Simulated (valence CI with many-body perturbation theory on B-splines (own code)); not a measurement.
# Forbidden lines of Rg⁶⁰⁺

Method: valence CI with perturbative core correlation (CI+MBPT): five valence electrons over a frozen Dirac-Fock core [Kr] 4d10, a basis of 7 s, 7 p, 7 d, 7 f, 4 g, 2 h functions for each j, with the one-electron correlation potential Σ1, the two-electron term Σ2, the three-electron term Σ3, Breit, model QED; selected CI, second order for the rest, scaled by the run's own slope (own B-spline code, finite nucleus).

The last digits are not significant, and no measured levels were compared; by estimate large intervals hold to a few tenths of a per cent, small ones and those within an open d or f shell to about a per cent. Among the levels kept, up to 960 cm⁻¹ of a level comes from second order outside the variational space, and about a tenth of that is noise between levels of different J, which matters for small intervals. Only levels of the ground parity were solved; by the run's estimate the other parity begins above the list, which can be wrong where configurations are misplaced. The start configuration was taken from a lighter ion of the sequence.

Lines 1 to 50 of 120 in falling wavelength, among levels below 1695900 cm⁻¹, chosen from the decays that carry over 1 % of a level's rate. Wavelengths and rates use the calculated energies. Electric multipoles are in the length gauge, E1 and E2 with the static RPA response of the core. S is in atomic units (e²a₀⁴ for E2 and M2, e²a₀⁶ for E3), for M1 in squared Bohr magnetons. Weak lines are less certain than strong ones. Lines between different terms over intervals too small for the method are left out, as are lines whose strength nearly cancels.

Levels are named by their leading jj configuration (3d3/2^4 stands for four electrons in 3d with j = 3/2), which in mixed levels can hold well under half, so a name can repeat and another be missing. Letters in brackets count levels of one name in rising energy.

| λ vac (Å) | Upper | Lower | Type | A (s⁻¹) | S (a.u.) |
| --- | --- | --- | --- | --- | --- |
| 15050 | (4f5/2^4 4f7/2) J=13/2 | (4f5/2^4 4f7/2) J=11/2 [a] | M1 | 3.11e+00 | 5.51e+00 |
| 7723 | (4f5/2^4 4f7/2) J=11/2 [a] | (4f5/2^4 4f7/2) J=9/2 [a] | M1 | 2.78e+01 | 5.70e+00 |
| 4688 | (4f5/2^4 4f7/2) J=1/2 | (4f5/2^4 4f7/2) J=3/2 [a] | M1 | 3.84e+02 | 2.93e+00 |
| 3836 | (4f5/2^4 4f7/2) J=9/2 [b] | (4f5/2^4 4f7/2) J=7/2 [b] | M1 | 2.46e+02 | 5.14e+00 |
| 3056 | (4f5/2^4 4f7/2) J=11/2 [b] | (4f5/2^4 4f7/2) J=9/2 [b] | M1 | 2.93e+02 | 3.72e+00 |
| 2986 | (4f5/2^4 4f7/2) J=13/2 | (4f5/2^4 4f7/2) J=15/2 | M1 | 2.91e+02 | 4.02e+00 |
| 2902 | (4f5/2^3 4f7/2^2) J=21/2 | (4f5/2^3 4f7/2^2) J=17/2 [a] | E2 | 1.84e-07 | 7.44e-07 |
| 2791 | (4f5/2^3 4f7/2^2) J=19/2 | (4f5/2^3 4f7/2^2) J=17/2 [a] | M1 | 5.51e+02 | 8.89e+00 |
| 2330 | (4f5/2^3 4f7/2^2) J=17/2 [b] | (4f5/2^3 4f7/2^2) J=17/2 [a] | M1 | 1.95e+01 | 1.65e-01 |
| 1816 | (4f5/2^4 4f7/2) J=9/2 [b] | (4f5/2^4 4f7/2) J=11/2 [a] | M1 | 5.75e+02 | 1.28e+00 |
| 1665 | (4f5/2^3 4f7/2^2) J=17/2 [b] | (4f5/2^3 4f7/2^2) J=15/2 [a] | M1 | 1.40e+01 | 4.31e-02 |
| 1630 | (4f5/2^4 4f7/2) J=9/2 [a] | (4f5/2^4 4f7/2) J=7/2 [a] | M1 | 3.91e+03 | 6.27e+00 |
| 1470 | (4f5/2^4 4f7/2) J=9/2 [b] | (4f5/2^4 4f7/2) J=9/2 [a] | M1 | 7.20e+02 | 8.49e-01 |
| 1232 | (4f5/2^4 4f7/2) J=11/2 [b] | (4f5/2^4 4f7/2) J=13/2 | M1 | 1.87e+03 | 1.56e+00 |
| 1210 | (4f5/2^3 4f7/2^2) J=5/2 [c] | (4f5/2^3 4f7/2^2) J=3/2 [a] | M1 | 5.05e+03 | 1.99e+00 |
| 1139 | (4f5/2^4 4f7/2) J=11/2 [b] | (4f5/2^4 4f7/2) J=11/2 [a] | M1 | 8.70e+02 | 5.72e-01 |
| 1119 | (4f5/2^4 4f7/2) J=7/2 [b] | (4f5/2^4 4f7/2) J=5/2 [a] | M1 | 9.15e+03 | 3.81e+00 |
| 1025 | (4f5/2^3 4f7/2^2) J=15/2 [c] | (4f5/2^3 4f7/2^2) J=15/2 [a] | M1 | 2.21e+03 | 1.41e+00 |
| 992.6 | (4f5/2^4 4f7/2) J=11/2 [b] | (4f5/2^4 4f7/2) J=9/2 [a] | M1 | 3.20e+02 | 1.39e-01 |
| 968.2 | (4f5/2^4 4f7/2) J=7/2 [b] | (4f5/2^4 4f7/2) J=7/2 [a] | M1 | 5.25e+03 | 1.41e+00 |
| 803.8 | (4f5/2^4 4f7/2) J=5/2 [b] | (4f5/2^4 4f7/2) J=3/2 [a] | M1 | 5.02e+03 | 5.80e-01 |
| 797.8 | (4f5/2^4 4f7/2) J=3/2 [b] | (4f5/2^4 4f7/2) J=1/2 | M1 | 4.62e+02 | 3.48e-02 |
| 773.1 | (4f5/2^4 4f7/2) J=9/2 [b] | (4f5/2^4 4f7/2) J=7/2 [a] | M1 | 3.53e+03 | 6.05e-01 |
| 751.1 | (4f5/2^4 4f7/2) J=5/2 [b] | (4f5/2^4 4f7/2) J=5/2 [a] | M1 | 4.80e+03 | 4.53e-01 |
| 748.7 | (4f5/2^4 4f7/2) J=7/2 [c] | (4f5/2^4 4f7/2) J=5/2 [b] | M1 | 4.47e+03 | 5.56e-01 |
| 681.7 | (4f5/2^4 4f7/2) J=3/2 [b] | (4f5/2^4 4f7/2) J=3/2 [a] | M1 | 9.42e+02 | 4.42e-02 |
| 679.8 | (4f5/2^4 4f7/2) J=5/2 [b] | (4f5/2^4 4f7/2) J=7/2 [a] | M1 | 3.80e+03 | 2.65e-01 |
| 660.9 | (4f5/2^4 4f7/2) J=7/2 [c] | (4f5/2^4 4f7/2) J=9/2 [b] | M1 | 2.22e+03 | 1.90e-01 |
| 643.4 | (4f5/2^4 4f7/2) J=3/2 [b] | (4f5/2^4 4f7/2) J=5/2 [a] | M1 | 9.32e+02 | 3.68e-02 |
| 563.8 | (4f5/2^4 4f7/2) J=7/2 [c] | (4f5/2^4 4f7/2) J=7/2 [b] | M1 | 1.05e+03 | 5.59e-02 |
| 508.8 | (4f5/2^3 4f7/2^2) J=13/2 [a] | (4f5/2^4 4f7/2) J=11/2 [b] | M1 | 1.15e+04 | 7.85e-01 |
| 465.3 | (4f5/2^3 4f7/2^2) J=7/2 [a] | (4f5/2^4 4f7/2) J=9/2 [b] | M1 | 1.72e+04 | 5.15e-01 |
| 455.9 | (4f5/2^4 4f7/2) J=7/2 [c] | (4f5/2^4 4f7/2) J=9/2 [a] | M1 | 4.33e+03 | 1.22e-01 |
| 451.3 | (4f5/2^3 4f7/2^2) J=11/2 [a] | (4f5/2^4 4f7/2) J=9/2 [b] | M1 | 2.95e+04 | 1.20e+00 |
| 443.3 | (4f5/2^3 4f7/2^2) J=9/2 [b] | (4f5/2^4 4f7/2) J=11/2 [b] | M1 | 2.79e+04 | 9.03e-01 |
| 441.9 | (4f5/2^3 4f7/2^2) J=5/2 [b] | (4f5/2^4 4f7/2) J=5/2 [b] | M1 | 4.65e+04 | 8.93e-01 |
| 437.7 | (4f5/2^3 4f7/2^2) J=3/2 [b] | (4f5/2^4 4f7/2) J=3/2 [b] | M1 | 6.85e+04 | 8.53e-01 |
| 415.0 | (4f5/2^3 4f7/2^2) J=7/2 [a] | (4f5/2^4 4f7/2) J=7/2 [b] | M1 | 1.01e+05 | 2.14e+00 |
| 398.8 | (4f5/2^3 4f7/2^2) J=3/2 [b] | (4f5/2^4 4f7/2) J=5/2 [b] | M1 | 8.40e+04 | 7.91e-01 |
| 391.6 | (4f5/2^3 4f7/2^2) J=7/2 [b] | (4f5/2^4 4f7/2) J=9/2 [b] | M1 | 1.21e+04 | 2.16e-01 |
| 387.2 | (4f5/2^3 4f7/2^2) J=9/2 [b] | (4f5/2^4 4f7/2) J=9/2 [b] | M1 | 2.06e+05 | 4.43e+00 |
| 384.8 | (4f5/2^3 4f7/2^2) J=9/2 [a] | (4f5/2^4 4f7/2) J=9/2 [a] | M1 | 1.14e+05 | 2.40e+00 |
| 381.7 | (4f5/2^3 4f7/2^2) J=9/2 [d] | (4f5/2^4 4f7/2) J=11/2 [b] | M1 | 4.72e+04 | 9.72e-01 |
| 381.3 | (4f5/2^3 4f7/2^2) J=15/2 [a] | (4f5/2^4 4f7/2) J=13/2 | M1 | 8.64e+04 | 2.84e+00 |
| 380.4 | (4f5/2^3 4f7/2^2) J=11/2 [c] | (4f5/2^4 4f7/2) J=11/2 [b] | M1 | 3.89e+05 | 9.53e+00 |
| 374.9 | (4f5/2^4 4f7/2) J=7/2 [c] | (4f5/2^4 4f7/2) J=5/2 [a] | M1 | 2.32e+03 | 3.62e-02 |
| 370.3 | (4f5/2^3 4f7/2^2) J=11/2 [a] | (4f5/2^4 4f7/2) J=13/2 | M1 | 1.07e+04 | 2.42e-01 |
| 370.2 | (4f5/2^3 4f7/2^2) J=5/2 [b] | (4f5/2^4 4f7/2) J=7/2 [b] | M1 | 1.07e+05 | 1.20e+00 |
| 368.0 | (4f5/2^3 4f7/2^2) J=9/2 [c] | (4f5/2^4 4f7/2) J=9/2 [b] | M1 | 1.55e+04 | 2.86e-01 |
| 362.3 | (4f5/2^3 4f7/2^2) J=11/2 [b] | (4f5/2^4 4f7/2) J=9/2 [b] | M1 | 1.66e+04 | 3.50e-01 |

The calculation behind this took 5.1 min (wall time) on one thread of Intel Xeon at 2.3 GHz. The host was shared, so the time is rough.
